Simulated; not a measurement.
Pa, 91 electrons, occupied as [Rn] 5f2 6d1 7s2.

All-electron calculation, scalar-relativistic Kohn-Sham, XLYP, spin-polarised, spherical densities, point nucleus; open shells are filled with parallel spins first (spin-orbit coupling, left out, can overturn this in heavy ions). Program: a radial shooting solver on a logarithmic mesh with Libxc functionals.

Energy parts (eV):
| part | energy |
|---|---|
| total | -740380.89 |
| kinetic | 867992.56 |
| electron-nucleus | -1871813.30 |
| Hartree | 276099.03 |
| exchange-correlation | -12659.17 |

Orbitals (lengths in bohr, moments of r in powers of bohr):
orbital  occ.  eigenvalue (eV)      <r^2>       <r^4>
1s up       1        -113070.4  0.0002694   2.067e-07
1s down     1        -113070.4  0.0002694   2.067e-07
2s up       1        -21052.31   0.004032  0.00002849
2s down     1        -21052.29   0.004032  0.00002849
2p up       3        -17543.10   0.003591  0.00002573
2p down     3        -17543.09   0.003591  0.00002573
3s up       1        -5294.173    0.02583    0.001007
3s down     1        -5294.021    0.02583    0.001006
3p up       3        -4317.857    0.02762    0.001194
3p down     3        -4317.700    0.02762    0.001194
3d up       5        -3459.425    0.02299   0.0009208
3d down     5        -3459.299    0.02299   0.0009207
4s up       1        -1338.341     0.1197     0.02050
4s down     1        -1338.231     0.1197     0.02050
4p up       3        -1019.470     0.1396     0.02841
4p down     3        -1019.378     0.1396     0.02841
4d up       5        -694.6133     0.1527     0.03594
4d down     5        -694.5128     0.1527     0.03592
4f up       7        -348.5030     0.1539     0.04258
4f down     7        -348.3481     0.1539     0.04252
5s up       1        -294.5644     0.5196      0.3789
5s down     1        -294.0226     0.5187      0.3775
5p up       3        -196.8475     0.6625      0.6278
5p down     3        -196.1215     0.6610      0.6249
5d up       5         -93.1404     0.9356       1.329
5d down     5         -92.2027     0.9327       1.321
5f up       2          -2.5351      3.329       30.87
5f down     0          -1.4412      3.613       42.86
6s up       1         -45.9371      2.540       9.264
6s down     1         -44.7531      2.545       9.322
6p up       3         -22.5965      3.907       22.96
6p down     3         -21.5085      3.944       23.52
6d up       1          -2.4582      12.98       335.4
6d down     0          -1.8208      15.06       481.5
7s up       1          -4.1886      19.04       567.0
7s down     1          -3.7709      20.34       655.8
7p up       0          -1.1471      45.71        3525
7p down     0          -0.9910      50.39        4317

The highest occupied level is 6d up at -2.458 eV. For comparison, the ionisation energy in NIST's Atomic Spectra Database is 5.9 eV (semi-empirical). In exact Kohn-Sham theory the highest level is minus the ionisation energy, but local and semilocal functionals leave it too shallow, through self-interaction and a potential that decays too fast; potentials with the right tail come closer. The density falls to 0.001 e/bohr^3 at r = 5.41 bohr. Summed over all electrons, <r^2> = 107.2 bohr^2, which gives a Langevin (diamagnetic) susceptibility term of -84.9 x 10^-6 cm^3/mol.

Cost: the calculation behind this took 0.43 s on one thread (processor not recorded).
